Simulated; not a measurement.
Results of a calculation; reference values are marked as such.
Neutral roentgenium, configuration [Rn] 5f14 6d10 7s1 (a chosen configuration; the ground configuration is not known). Code: a radial shooting solver on a logarithmic mesh with Libxc functionals. Model: Dirac Kohn-Sham, PBE, spin-unpolarised, spherical densities, point nucleus.

Unscreened Slater integrals over Kohn-Sham orbitals (hartree). Large and small components are both included.

integral,value
"F0(6d5/2,6d5/2)",0.46857
"F2(6d5/2,6d5/2)",0.24143
"F4(6d5/2,6d5/2)",0.15900
"F0(6d5/2,6d3/2)",0.49040
"F2(6d5/2,6d3/2)",0.25291
"G2(6d5/2,6d3/2)",0.25132
"G4(6d5/2,6d3/2)",0.16621
"F0(6d5/2,7s1/2)",0.39345
"G2(6d5/2,7s1/2)",0.15125
"F0(6d5/2,6p3/2)",0.55238
"F2(6d5/2,6p3/2)",0.26349
"G1(6d5/2,6p3/2)",0.29755
"G3(6d5/2,6p3/2)",0.18572
"F0(6d3/2,6d3/2)",0.51554
"F2(6d3/2,6d3/2)",0.26886
"F0(6d3/2,7s1/2)",0.40486
"G2(6d3/2,7s1/2)",0.13499
"F0(6d3/2,6p3/2)",0.58932
"F2(6d3/2,6p3/2)",0.29497
"G1(6d3/2,6p3/2)",0.35231
"G3(6d3/2,6p3/2)",0.21975
"F0(7s1/2,7s1/2)",0.35333
"F0(7s1/2,6p3/2)",0.43248
"G1(7s1/2,6p3/2)",0.061467
"F0(6p3/2,6p3/2)",0.71014
"F2(6p3/2,6p3/2)",0.38832

Timing: the calculation behind this needed 5.5 s (wall time) on one thread (processor not recorded).
